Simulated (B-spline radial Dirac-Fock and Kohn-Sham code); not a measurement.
## Relativistic shifts of the levels of Hs⁵⁺

System: Hs⁵⁺, configuration [Rn] 5f14 6d3 (predicted ground configuration).

Both columns are ΔSCF binding energies of the configuration average from an atomic code on a B-spline grid: non-relativistic Hartree-Fock with a point nucleus, and Dirac-Fock with a finite nucleus and the Coulomb interaction alone, averaged over the two j levels with weights 2j+1.

| shell | Hartree-Fock (eV) | Dirac-Fock (eV) | shift (eV) | shift (%) |
| --- | --- | --- | --- | --- |
| 1s | 140925.0 | 174416.4 | +33491.39 | +23.77 |
| 2s | 25465.7 | 35034.6 | +9568.92 | +37.58 |
| 2p | 24741.5 | 28099.7 | +3358.24 | +13.57 |
| 3s | 6881.4 | 9407.3 | +2525.86 | +36.71 |
| 3p | 6515.9 | 7497.6 | +981.73 | +15.07 |
| 3d | 5839.6 | 5810.1 | -29.48 | -0.50 |
| 4s | 1975.1 | 2711.4 | +736.33 | +37.28 |
| 4p | 1795.5 | 2075.6 | +280.05 | +15.60 |
| 4d | 1460.7 | 1450.4 | -10.32 | -0.71 |
| 4f | 989.8 | 914.9 | -74.88 | -7.57 |
| 5s | 527.1 | 732.2 | +205.05 | +38.90 |
| 5p | 448.7 | 519.6 | +70.89 | +15.80 |
| 5d | 306.8 | 298.6 | -8.23 | -2.68 |
| 5f | 126.6 | 108.5 | -18.13 | -14.32 |
| 6s | 131.2 | 175.6 | +44.41 | +33.84 |
| 6p | 103.5 | 115.8 | +12.29 | +11.88 |
| 6d | 64.39 | 61.71 | -2.69 | -4.17 |

Relativity binds 1s, 2s, 2p, 3s, 3p, 4s, 4p, 5s, 5p, 6s, 6p more strongly, among those listed most of all 5s in relative terms, and 3d, 4d, 4f, 5d, 5f, 6d more weakly, because the contracted s and p shells screen the nucleus better.

Values without a named source are computed, but for edge energies of neutral atoms, which are taken from tables.
